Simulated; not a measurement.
`C[CH](C)[GaH2]` + NH₃ → `C[CH](N)[GaH2]` + CH₄ at 500 K and 1 bar (substitution at a C–C bond).

Gas-phase electronic energies from the program, PBE0-D4/def2-TZVP geometries. CCSD(T)/CBS adds triple-zeta CCSD(T) − MP2 to the extrapolated MP2 energy (def2 sets, frozen cores). This one scheme is used for every species. For Ga outer-core shells are correlated without core-valence functions, which leaves a few kJ/mol of doubt a bond. Scalar relativity is left out up to krypton. Each species was taken in one conformer, which may not be the lowest. Close contacts that the SMILES don't draw, and that count in the energies: Ga···N 2.54 Å in `C[CH](N)[GaH2]`.

```csv
species,CCSD(T)/CBS energy (Eh),H − E (kJ/mol),S (J/(mol·K))
`C[CH](C)[GaH2]`,-2043.49535,325.1,416.5
NH₃,-56.50880,108.2,211.8
`C[CH](N)[GaH2]`,-2059.53073,296.2,402.8
CH₄,-40.46206,135.6,206.8
```

H − E and S are ideal-gas, rigid-rotor, harmonic terms from PBE0-D4/def2-TZVP, for one conformer and one mirror image of each species. 1 Eh = 2625.50 kJ/mol, R = 8.31446 J/(mol·K).

Task: By hand: ΔE, ΔH, ΔS and ΔG.

Result: ΔE = (-2059.53073) + (-40.46206) − (-2043.49535) − (-56.50880) = 0.01136 Eh = 29.8 kJ/mol. Δ(H − E) = 296.2 + 135.6 − 325.1 − 108.2 = -1.5, so ΔH = 28.3 kJ/mol. ΔS = 402.8 + 206.8 − 416.5 − 211.8 = -18.7 J/(mol·K). ΔG = 28.3 − 500 × (-18.7)/1000 = 37.6 kJ/mol.

Task: By hand: the equilibrium constant, and the temperature at which ΔG would vanish if ΔH and ΔS stayed fixed.

Result: log₁₀ K = −ΔG/(RT ln 10) = -3.9. ΔH and −TΔS have one sign here, so there is no such temperature.

ΔH outweighs TΔS. A doubt of 5 kJ/mol in ΔE shifts log₁₀ K by 0.5 here. Other conformers and mirror images would add mixing entropy, several J/(mol·K) or more a flexible species. Modes under 60 cm⁻¹, often nearly free rotors, make the harmonic entropy too high. These are equilibria of isolated gas molecules and say nothing of rates. Largest T1 diagnostic: 0.014 (customary marks: 0.02 for closed shells, 0.045 for open ones).

Wall times of runs on species here (4 to 13 atoms): PBE0-D4/def2-TZVP relaxation (4 runs), 0.85 s to 1.8 min each on 2 to 4 threads, plus one NVIDIA H100 GPU for one of the runs; PBE0-D4/def2-TZVP vibrational analysis (4 runs), 1.7 s to 2.5 min each on 2 to 4 threads, plus one NVIDIA H100 GPU for one of the runs. They ran on AMD EPYC 7R13 or Arm Neoverse V2 (where recorded). Some hosts and some GPUs were shared, so the times are rough. The program was a development build.
